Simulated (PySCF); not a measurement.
## Computed vibrations of LrH3(H2O)

LrH3(H2O) (singlet). PySCF 2.14.0, RKS PBE0, Lr Stuttgart RSC 1997 with ECP60, H def2-SVP, O def2-SVP; non-relativistic Hamiltonian with scalar-relativistic core potentials where named; density fitting; no spin-orbit coupling. Central differences of gradients.

```xyz
7

Lr    0.0829   -0.0884    0.0884
H     1.0304    1.3999    0.9723
H    -0.9807   -1.2594    1.2594
H     1.0304   -0.9723   -1.3999
O    -1.2638    1.2876   -1.2876
H    -1.2969    2.2439   -1.1423
H    -1.2969    1.1423   -2.2439
```

Run from Python with OMP_NUM_THREADS=2. Where DIIS fails, smearing, a level shift and second-order steps follow.
It took 3.5 min on 2 threads of Intel(R) Xeon(R) Platinum 8488C (Sapphire Rapids), with other jobs on the host.

**Question.** What are the harmonic wavenumbers and infrared intensities?

**Answer.** Modes are labelled in Cs; negative numbers are unstable modes, those under 60 cm⁻¹ near the noise; a finer grid moves soft modes by up to 10 cm⁻¹.
```csv
cm⁻¹,km/mol,symmetry
-79,–,a''
138,206.8,a'
193,0.9,a''
241,224.1,a'
326,410.9,a'
358,105.9,a'
494,96.8,a''
569,41.5,a''
572,94.6,a'
1446,780.9,a''
1456,762.2,a'
1511,58.2,a'
1603,106.0,a'
3815,116.6,a'
3912,190.8,a''
```

**Question.** Is this a minimum?

**Answer.** No: 1 unstable; the lowest moves the atoms so:
```
Lr   0.00  0.00  0.00
H   -0.38  0.35 -0.16
H    0.00  0.06  0.06
H    0.38 -0.16  0.35
O    0.00  0.02  0.02
H    0.44  0.03  0.08
H   -0.44  0.08  0.03
```
